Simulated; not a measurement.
Someone proposes this structure and relaxes it. C3H4O, drawn as CC=C=O; pre-relaxed with PBE0-D3(BJ)/def2-TZVP. The geometry shown is the pre-relaxed one.

```xyz
8

C      0.4253     0.4048    -0.2226
C      1.4949    -0.1056     0.3316
O      2.4429    -0.5584     0.8232
C     -0.9635    -0.1555    -0.0508
H      0.6027     1.2826    -0.8320
H     -1.0483    -1.1784    -0.4248
H     -1.6648     0.4572    -0.6164
H     -1.2893    -0.1466     0.9918
```
Charge 0, spin multiplicity 1.

Level of theory: frozen-core MP2/def2-TZVP, restricted.

After 7 energy evaluations the energy has fallen by 0.21 kcal/mol and the intended bonds are there. The end point (Cs): first-order saddle, 165i cm⁻¹. The lowest imaginary mode moves mainly H7, H6, H8, H5. The symmetry of the start probably held the run here.
Pushed off the saddle, the structure relaxes by a further 1.15 kcal/mol and now the bonds are those of the previous point (now against before: another conformation, C–C–C–H torsions 0/120° against 61/180°). The end point (Cs): minimum.

Final geometry:
```xyz
8

C      0.4480     0.2869    -0.3657
C      1.4642    -0.0040     0.4197
O      2.3613    -0.2672     1.1239
C     -0.9628    -0.1413    -0.0523
H      0.6840     0.8547    -1.2558
H     -1.3623    -0.7816    -0.8404
H     -1.6215     0.7229     0.0476
H     -1.0038    -0.7000     0.8826
```

Bonds are judged by distance (1.2 times the sum of covalent radii, 1.32 for bridging hydrogen, 1.5 where pieces are held stiffly; atoms across a flat four-ring of two O, N, S or halogen bridges, and doubly bridged s-block atoms, are not joined).
